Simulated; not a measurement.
Bh, configuration [Rn] 5f14 6d5 7s2. Calculated with a radial shooting solver on a logarithmic mesh with Libxc functionals: Dirac Kohn-Sham, revPBE, spin-unpolarised, spherical densities, finite nucleus; open shells fill j = l - 1/2 first; Fermi nuclear charge, rms radius 5.97 fm (estimated from 0.836 A^(1/3) + 0.57 fm).

Radial electron density D(r) = 4 pi r^2 rho(r):

```
   r/bohr * D(r) (the largest magnitude, 215, reaches the edge; | marks zero)
0.0007524 |         *
 0.001028 |              *
 0.001416 |                   *
 0.001934 |                          *
 0.002642 |                                 *
 0.003638 |                                        *
 0.004971 |                                             *
 0.006791 |                                              *
 0.009352 |                                            *
  0.01278 |                                        *
  0.01745 |                                         *
  0.02404 |                                                *
  0.03284 |                                                      *
  0.04486 |                                                 *
  0.06178 |                                             *
   0.0844 |                                                     *
   0.1153 |                                                  *
   0.1588 |                                     *
   0.2169 |                                         *
   0.2963 |                                *
   0.4081 |                *
   0.5575 |                *
   0.7617 |           *
    1.049 |     *
    1.433 |  *
    1.958 |*
    2.696 |*
    3.683 *
    5.032 *
    6.929 *
    9.467 *
```

D(r) has 5 maxima, at r = 0.00632, 0.0334, 0.0952, 0.228, 0.523 bohr, and minima at 0.0144, 0.0584, 0.165, 0.456 bohr, inside which lie 2.18, 10.63, 30.34, 63.72 electrons.

Run time: the calculation behind this needed 0.32 s of wall time on one thread (processor not recorded).
